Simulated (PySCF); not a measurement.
**Relativistic effects on the NMR shieldings of SMILES C[BH2-][SbH3+], CH8BSb**

Numbering as in the mapped SMILES `[CH3:1][BH2-:2][SbH3+:3]`. Hydrogens are named by the atom that carries them.

Method: GIAO shieldings at PBE0/pcJ-1 (dyall-v2z on Sb), isolated molecule, Gaussian nuclear model, PBE0-D3(BJ)/def2-SVP geometry; PySCF 2.14 with density-fitted X2C routines.

Equivalent atoms are averaged.

Isotropic shieldings, Schrödinger Hamiltonian:
```json
{"atoms": "Sb3", "σ (ppm)": "3060"}
{"atoms": "C1", "σ (ppm)": "186.7"}
{"atoms": "B2", "σ (ppm)": "121.1"}
{"atoms": "H(C1)", "σ (ppm)": "31.11"}
{"atoms": "H(B2)", "σ (ppm)": "28.59"}
{"atoms": "H(Sb3)", "σ (ppm)": "27.38"}
```

Task: How do these values change with scalar relativity and with spin–orbit coupling?

Result: 
```csv
atoms,place against the nearest atom past Zn,scalar change,spin change,"σ, full (ppm)"
Sb3,itself,0,+850,3910
C1,2 bonds away,-1.1,0.0,185.6
B2,bonded,-7.5,+1.5,115.1
H(C1),3 bonds away,-0.06,+0.07,31.12
H(B2),2 bonds away,-0.34,-0.40,27.86
H(Sb3),bonded,-0.25,+1.91,29.04
```

Scalar change: spin-free X2C less non-relativistic. Spin change: spin–orbit X2C less spin-free X2C; at a heavy nucleus it also holds the spin-dependent field terms, which shield all compounds of the element alike (a few ppm at F already). Among H and C the largest spin change is at H(Sb3) (bonded): shielded by 1.91 ppm, so its chemical shift falls against a spin-free estimate.

Task: How much does spin–orbit coupling lower the total energy, and what happens to the HOMO–LUMO gap?

Result: With screened-nuclear spin–orbit coupling the energy falls by 26.0 eV, nearly all of it in the cores of the heavy atoms; the gap goes from 7.52 to 7.47 eV.

Time and hardware: 3 timed runs behind this (PBE0/pcJ-1 Sb:dyall-v2z NMR shielding; inputs of 11 atoms) needed 35 s to 1.7 min of wall time each, on one thread of Intel Xeon 6975P-C. The hosts were shared, so the times are rough.
